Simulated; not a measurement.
Geometry optimisation of NiCp(allyl) (C₈H₁₀Ni).

```yaml
crystal:
  periodic: [false, false, false]
  atoms:
    - {symbol: Ni, position_ang: [-0.035670, -0.009430, -0.217750]}
    - {symbol: C, position_ang: [-0.667540, 0.992480, 1.481910]}
    - {symbol: C, position_ang: [0.775630, 0.939180, 1.582570]}
    - {symbol: C, position_ang: [1.152650, -0.395440, 1.587240]}
    - {symbol: C, position_ang: [-0.047510, -1.192820, 1.475150]}
    - {symbol: C, position_ang: [-1.166850, -0.327180, 1.535920]}
    - {symbol: H, position_ang: [-1.252340, 1.891820, 1.613770]}
    - {symbol: H, position_ang: [1.415830, 1.792650, 1.738440]}
    - {symbol: H, position_ang: [2.145170, -0.787470, 1.740460]}
    - {symbol: H, position_ang: [-0.078420, -2.265630, 1.604910]}
    - {symbol: H, position_ang: [-2.197900, -0.620160, 1.649740]}
    - {symbol: C, position_ang: [0.121000, -1.210450, -1.794690]}
    - {symbol: C, position_ang: [0.488150, 0.116300, -2.096240]}
    - {symbol: C, position_ang: [-0.442140, 1.131400, -1.795310]}
    - {symbol: H, position_ang: [-0.917310, -1.517620, -1.942450]}
    - {symbol: H, position_ang: [0.849200, -2.002800, -1.931980]}
    - {symbol: H, position_ang: [1.516040, 0.362910, -2.354170]}
    - {symbol: H, position_ang: [-1.506400, 0.934390, -1.945750]}
    - {symbol: H, position_ang: [-0.151600, 2.167900, -1.931760]}
basis:
  gaussian: {orbitals: def2-SVP}
hamiltonian: {xc: pbe0, dispersion: d4}
scf: {lower_state_search: "off"}
output: {orbitals: {seedname: orbitals}}
relax: {f_tol: 0.02, max_steps: 100}
```

```sh
$ dft run in.yaml --threads 4 --pin off --events-out ev --progress --plain --max-ram 8704MiB
```

Output, abridged:

```
Functional definition: PBE0
mean field -49474.30202660 eV, -1818.1470645913 hartree, gradient 2.3e-6 eV, S^2 0.000000; 0 other end points of the search recorded, 0 dependent functions left out
relax step   1: F+E_penalty+E_count = -49474.77153017 eV  Δ(F+E_penalty+E_count) = +0.000e0 eV  max|allowed force component| = 5.461e-1 eV/Å  Δτ_max = 0.0000 Å  (21 SCF iters, accepted)
mean field -49474.46085172 eV, -1818.1529013067 hartree, gradient 5.4e-6 eV, S^2 0.000000; 0 other end points of the search recorded, 0 dependent functions left out
relax step   2: F+E_penalty+E_count = -49474.93342350 eV  Δ(F+E_penalty+E_count) = -1.619e-1 eV  max|allowed force component| = 3.814e-1 eV/Å  Δτ_max = 0.1256 Å  (24 SCF iters, accepted)
mean field -49474.47207310 eV, -1818.1533136849 hartree, gradient 5.4e-6 eV, S^2 0.000000; 0 other end points of the search recorded, 0 dependent functions left out
relax step   3: F+E_penalty+E_count = -49474.94568540 eV  Δ(F+E_penalty+E_count) = -1.226e-2 eV  max|allowed force component| = 1.382e-1 eV/Å  Δτ_max = 0.0343 Å  (27 SCF iters, accepted)
mean field -49474.47419035 eV, -1818.1533914922 hartree, gradient 5.8e-6 eV, S^2 0.000000; 0 other end points of the search recorded, 0 dependent functions left out
relax step   4: F+E_penalty+E_count = -49474.94869167 eV  Δ(F+E_penalty+E_count) = -3.006e-3 eV  max|allowed force component| = 4.434e-2 eV/Å  Δτ_max = 0.0183 Å  (26 SCF iters, accepted)
mean field -49474.47442690 eV, -1818.1534001852 hartree, gradient 1.8e-6 eV, S^2 0.000000; 0 other end points of the search recorded, 0 dependent functions left out
relax step   5: F+E_penalty+E_count = -49474.94890533 eV  Δ(F+E_penalty+E_count) = -2.137e-4 eV  max|allowed force component| = 1.740e-2 eV/Å  Δτ_max = 0.0114 Å  (18 SCF iters, accepted)
Total energy: -49474.94894750 eV, -1818.1708384957 hartree
Atom 0 at    -0.030544    -0.007423    -0.190898 Å, force    -0.012780    -0.006034     0.008602 eV/Å
Atom 1 at    -0.660664     0.997853     1.507037 Å, force    -0.004141    -0.005945     0.012520 eV/Å
Atom 2 at     0.775812     0.944202     1.572773 Å, force     0.010242    -0.008149    -0.001285 eV/Å
Atom 3 at     1.154799    -0.405959     1.578017 Å, force     0.004657     0.011719    -0.008121 eV/Å
Atom 4 at    -0.043840    -1.195838     1.504869 Å, force    -0.007294     0.003050     0.016493 eV/Å
Atom 5 at    -1.168874    -0.327075     1.552479 Å, force    -0.004102     0.001032    -0.017403 eV/Å
Atom 6 at    -1.255688     1.910203     1.491331 Å, force    -0.003884     0.001405     0.002418 eV/Å
Atom 7 at     1.441340     1.806089     1.584506 Å, force     0.005088    -0.000066    -0.001891 eV/Å
Atom 8 at     2.171398    -0.795902     1.592297 Å, force     0.004392     0.002440    -0.003075 eV/Å
Atom 9 at    -0.079869    -2.284528     1.488737 Å, force    -0.002023    -0.003028     0.002919 eV/Å
Atom 10 at    -2.216576    -0.621703     1.552035 Å, force    -0.001800    -0.000047    -0.002860 eV/Å
Atom 11 at     0.102997    -1.211234    -1.751883 Å, force    -0.002239     0.005093    -0.002668 eV/Å
Atom 12 at     0.488478     0.119014    -2.041901 Å, force     0.014304     0.003352    -0.006681 eV/Å
Atom 13 at    -0.464992     1.123560    -1.752120 Å, force    -0.001945    -0.005534    -0.000487 eV/Å
Atom 14 at    -0.921550    -1.542298    -1.960106 Å, force     0.000588    -0.001018     0.002785 eV/Å
Atom 15 at     0.856667    -2.004047    -1.768996 Å, force     0.001917    -0.001350    -0.001136 eV/Å
Atom 16 at     1.537942     0.374262    -2.228536 Å, force    -0.001432    -0.000153    -0.001329 eV/Å
Atom 17 at    -1.527077     0.946857    -1.960432 Å, force    -0.000265     0.001068     0.002553 eV/Å
Atom 18 at    -0.159769     2.174000    -1.769200 Å, force     0.000716     0.002165    -0.001355 eV/Å
Dipole moment:     0.044733     0.011244    -0.155016 e Å
Checks for a lower state left out: stability, starts, cluster_reference, orbital_swaps, neighbouring_geometries, increment
```

It took 52 s on 4 threads of Arm Neoverse N1 on a shared host, peak host memory 0.74 GiB.
